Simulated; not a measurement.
Program: an electronic-structure code.

Input:

```yaml
crystal:
  periodic: [false, false, false]
  atoms:
    - { symbol: Al, position_ang: [0.110181, 0.054768, -0.025137] }
    - { symbol: "N", position_ang: [-0.178479, -0.504501, 1.810966] }
    - { symbol: H, position_ang: [-1.056082, -0.352692, 2.31333] }
    - { symbol: H, position_ang: [0.486115, -0.792746, 2.532763] }
    - { symbol: Cl, position_ang: [1.971908, 0.225931, -1.161263] }
    - { symbol: O, position_ang: [-1.205452, -0.158408, -1.125482] }
    - { symbol: H, position_ang: [-2.168631, -0.070952, -0.946242] }
basis:
  gaussian: { orbitals: cc-pVDZ }
hamiltonian:
  xc: blyp
  dispersion: d4
md:
  timestep: 0.5
  n_steps: 25
  ensemble: nve
  temperature: 1000.0
  initial_velocities: maxwell_boltzmann
  seed: 930299
  friction: 0.001
  temperature_schedule: [{ n_steps: 10, end_temperature: 100.0 }]
```

Command:

```bash
$ dft run input.yaml --threads 1 --pin off --max-ram 2048MiB --backend cpu --events-out ev --progress --plain --runs-dir out
```

Task: Does this input run?

Result: The input was rejected before any iteration.

```
Error: invalid value for `md.friction`: only applies to ensemble: nvt_langevin or npt_langevin — drop it or switch ensemble
```

Run time: the BLYP-D4/cc-pVDZ dynamics run behind this (7 atoms in its input) lasted 0.03 s of wall time on one thread of Intel Xeon Platinum 8259CL (Skylake/Cascade Lake). The host was shared with other jobs. The program was a development build.
